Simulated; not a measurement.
The argon ion Ar2+, configuration [Ne] 3s2 3p2 3d2 (not the ground configuration). Calculated with a radial shooting solver on a logarithmic mesh with Libxc functionals: scalar-relativistic Kohn-Sham, LDA (Slater exchange, Perdew-Zunger correlation), spin-polarised, spherical densities, finite nucleus; open shells are filled with parallel spins first; Fermi nuclear charge, rms radius 3.4274 fm.

Unscreened Slater integrals over Kohn-Sham orbitals (eV). They are taken over the spin-up orbitals.

\begin{tabular}{lr}
integral & value \\ \hline
F0(3d,3d) & 13.684 \\
F2(3d,3d) & 6.5386 \\
F4(3d,3d) & 4.1128 \\
F0(3d,3p) & 15.172 \\
F2(3d,3p) & 7.2778 \\
G1(3d,3p) & 9.1306 \\
G3(3d,3p) & 5.5044 \\
F0(3d,3s) & 15.690 \\
G2(3d,3s) & 6.8688 \\
F0(3d,2p) & 18.791 \\
F2(3d,2p) & 2.7887 \\
G1(3d,2p) & 1.7447 \\
G3(3d,2p) & 0.98195 \\
F0(3p,3p) & 17.221 \\
F2(3p,3p) & 8.7071 \\
F0(3p,3s) & 17.928 \\
G1(3p,3s) & 11.944 \\
F0(3p,2p) & 23.401 \\
F2(3p,2p) & 4.3444 \\
G0(3p,2p) & 1.7603 \\
G2(3p,2p) & 1.7846 \\
F0(3s,3s) & 18.734 \\
F0(3s,2p) & 24.888 \\
G1(3s,2p) & 2.0012 \\
F0(2p,2p) & 66.326 \\
F2(2p,2p) & 30.833 \\
\end{tabular}

Derived for the open shells (J is the average intra-shell exchange parameter used in DFT+U). 3p: J = F2/5 = 1.741 eV; in LS coupling 1D lies 6 F2/25 = 2.090 eV above 3P. 3d: Racah B = F2/49 - 5 F4/441 = 0.08681 eV, C = 35 F4/441 = 0.3264 eV, C/B = 3.76, F4/F2 = 0.629, J = (F2 + F4)/14 = 0.7608 eV.

Cost: the calculation behind this took 0.1 s on one thread (processor not recorded).
